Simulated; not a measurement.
The numbers below are computed, except where a source is named.
Question: U10+, configuration [Hg] 6p2 (the NIST ground configuration). Code: a radial shooting solver on a logarithmic mesh with Libxc functionals. Model: Dirac Kohn-Sham, PBE, spin-unpolarised, spherical densities, finite nucleus; open shells fill j = l - 1/2 first; Fermi nuclear charge, rms radius 5.8571 fm. Some entries of the table are withheld. Estimate them.

orbital  occ.  eigenvalue (Ry)  <1/r> (bohr^-1)  r(max) (bohr)
1s1/2       2        -8510.426            122.4       0.008131
2s1/2       2        -1598.229            30.96        0.04858
2p1/2       2        -1543.162            30.95        0.03464
2p3/2       4        -1261.912            22.79        0.04357
3s1/2       2        -411.4407            11.27         0.1371
3p1/2       2        -386.0284            11.19         0.1268
3p3/2       4        -321.2277            9.031         0.1446
3d3/2       4        -280.3608            8.934         0.1112
3d5/2       6        -267.2091            8.498         0.1159
4s1/2       2        -112.6976            4.833         0.3051
4p1/2       2        -101.1750            4.726            (1)
4p3/2       4        -84.26532            3.985            (2)
4d3/2       4        -65.74745            3.805         0.3230
4d5/2       6        -62.63416            3.653         0.3329
4f5/2       6        -38.31452              (3)         0.2832
4f7/2       8        -37.50207              (4)         0.2875
5s1/2       2        -33.05891              (5)         0.6334
5p1/2       2        -28.55225            2.045         0.6512
5p3/2       4        -24.48423            1.777         0.7216
5d3/2       4        -17.77703            1.572         0.7768
5d5/2       6        -17.14972            1.518         0.7992
6s1/2       2        -12.69565            1.012          1.285
6p1/2       2        -11.13258           0.9403          1.367
6p3/2       0        -10.11017           0.8458          1.500
5f5/2       0         -9.81653            1.149         0.9667
5f7/2       0         -9.71565            1.134         0.9797
7s1/2       0         -6.72701           0.5726          2.372

Answer: 
(1) 4p1/2 r(max) (bohr): 0.3009
(2) 4p3/2 r(max) (bohr): 0.3353
(3) 4f5/2 <1/r> (bohr^-1): 3.387
(4) 4f7/2 <1/r> (bohr^-1): 3.329
(5) 5s1/2 <1/r> (bohr^-1): 2.153

The run behind this took 0.19 s of wall time on one thread (processor not recorded).
